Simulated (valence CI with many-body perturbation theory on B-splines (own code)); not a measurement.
The numbers below are computed, except where a source is named.
**Ladder of approximations for Ra LXXIII**

Level of theory: valence CI with perturbative core correlation (CI+MBPT): six valence electrons over a frozen Dirac-Fock core [Ne], a basis of 9 s, 9 p, 8 d, 6 f, 3 g, 1 h functions for each j, with the one-electron correlation potential Σ1 (screened to all orders), the two-electron term Σ2, the three-electron term Σ3, Breit, model QED; selected single and double excitations, second order for the rest, scaled by the run's own slope (own B-spline code, finite nucleus).

The last digits are not significant, and no measured levels were compared; by estimate large intervals hold to a few tenths of a per cent, small ones and those within an open d or f shell to about a per cent. Among the levels kept, up to 1200 cm⁻¹ of a level comes from second order outside the variational space, and about a tenth of that is noise between levels of different J, which matters for small intervals.

Each rung adds one term. CI alone is the Dirac-Coulomb CI over the frozen core; QED comes last and gives the full result, which names the levels. Energies are above (3s^2 3p1/2^2 3p3/2^2) J=2 on the same rung, in × 10³ cm⁻¹.

Levels are named by their leading jj configuration (3d3/2^4 stands for four electrons in 3d with j = 3/2), which in mixed levels can hold well under half, so a name can repeat and another be missing.

```
                         Level  CI alone
    (3s^2 3p1/2^2 3p3/2^2) J=0    193.57
(3s^2 3p1/2^2 3p3/2 3d3/2) J=2    2403.2
(3s^2 3p1/2^2 3p3/2 3d3/2) J=1    2493.0
(3s^2 3p1/2^2 3p3/2 3d3/2) J=3    2502.0
(3s^2 3p1/2^2 3p3/2 3d3/2) J=0    2485.3
(3s^2 3p1/2^2 3p3/2 3d5/2) J=4    3919.8
(3s^2 3p1/2^2 3p3/2 3d5/2) J=2    4000.3
(3s^2 3p1/2^2 3p3/2 3d5/2) J=3    4184.0
(3s^2 3p1/2^2 3p3/2 3d5/2) J=1    4292.1
    (3s^2 3p1/2^2 3d3/2^2) J=2    4910.0
    (3s^2 3p1/2^2 3d3/2^2) J=0    5152.2
(3s^2 3p1/2^2 3d3/2 3d5/2) J=3    6479.6
(3s^2 3p1/2^2 3d3/2 3d5/2) J=2    6587.7
(3s^2 3p1/2^2 3d3/2 3d5/2) J=4    6646.0
(3s^2 3p1/2^2 3d3/2 3d5/2) J=1    6631.4
      (3s^2 3p1/2 3p3/2^3) J=1    6638.9
```

(1) What do these energies become with core correlation, Breit and QED?

(2) How does the ionisation energy move along the ladder, and which term matters most?

Answers

(1) (3s^2 3p1/2^2 3p3/2^2) J=0 200.57 (+7.00); (3s^2 3p1/2^2 3p3/2 3d3/2) J=2 2373.4 (-29.82); (3s^2 3p1/2^2 3p3/2 3d3/2) J=1 2464.5 (-28.54); (3s^2 3p1/2^2 3p3/2 3d3/2) J=3 2464.8 (-37.24); (3s^2 3p1/2^2 3p3/2 3d3/2) J=0 2466.1 (-19.27); (3s^2 3p1/2^2 3p3/2 3d5/2) J=4 3855.8 (-64.01); (3s^2 3p1/2^2 3p3/2 3d5/2) J=2 3940.4 (-59.90); (3s^2 3p1/2^2 3p3/2 3d5/2) J=3 4117.7 (-66.34); (3s^2 3p1/2^2 3p3/2 3d5/2) J=1 4237.1 (-55.05); (3s^2 3p1/2^2 3d3/2^2) J=2 4850.5 (-59.48); (3s^2 3p1/2^2 3d3/2^2) J=0 5106.8 (-45.44); (3s^2 3p1/2^2 3d3/2 3d5/2) J=3 6387.3 (-92.27); (3s^2 3p1/2^2 3d3/2 3d5/2) J=2 6497.5 (-90.21); (3s^2 3p1/2^2 3d3/2 3d5/2) J=4 6540.7 (-105.29); (3s^2 3p1/2^2 3d3/2 3d5/2) J=1 6553.9 (-77.55); (3s^2 3p1/2 3p3/2^3) J=1 6578.0 (-60.89).

(2) CI alone 9057.8, + Σ1 9058.7, + Σ2 9059.1, + Σ3 9058.2, + Breit 9049.0, + QED 9047.5 eV. The largest step is Breit, -9.2 eV. NIST lists 9040 ± 70 eV (theoretical).

Timing: the run behind this took 7.6 min on one thread of Intel Xeon at 2.3 GHz. The host was shared with other jobs, which can slow a run.
